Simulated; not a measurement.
Trial structure: C2H6Ge2, drawn as C=[C]1[GeH2][GeH2]1.

```xyz
10

C      1.7860    -0.6490     0.4137
Ge    -0.6002     1.2756    -0.6068
Ge    -1.4312    -0.5374     0.1362
C      0.5660    -0.2057     0.1311
H      2.6501    -0.0297     0.2010
H      1.9167    -1.6299     0.8568
H     -0.6236     2.4942     0.3508
H     -0.4466     1.3905    -2.1448
H     -1.8201    -1.6062    -0.9168
H     -1.9970    -0.5024     1.5788
```
Charge 0, spin multiplicity 1.

Calculation: B3LYP (VWN5)-D3(BJ)/def2-TZVP, restricted.

After 6 energy evaluations the energy has fallen by 19.4 kcal/mol and the intended bonds are there. The end point (C2v): minimum.

Final geometry:
```xyz
10

C      1.6982    -0.6170     0.3935
Ge    -0.4799     1.3715    -0.6404
Ge    -1.4204    -0.6809     0.2002
C      0.4830    -0.1756     0.1118
H      2.5888    -0.0254     0.1941
H      1.8693    -1.5946     0.8387
H     -0.4808     2.6640     0.1906
H     -0.3152     1.6301    -2.1461
H     -1.8890    -1.8026    -0.7397
H     -2.0539    -0.7694     1.5974
```

Another start of this set ends 22.1 kcal/mol lower at this level (bonds 1 C–C, 2 C–Ge, 3 C–H, 1 Ge–Ge, 3 Ge–H; C1). Bonds are judged by distance (1.2 times the sum of covalent radii, 1.32 for bridging hydrogen, 1.5 where pieces are held stiffly; atoms across a flat four-ring of two O, N, S or halogen bridges, and doubly bridged s-block atoms, are not joined).
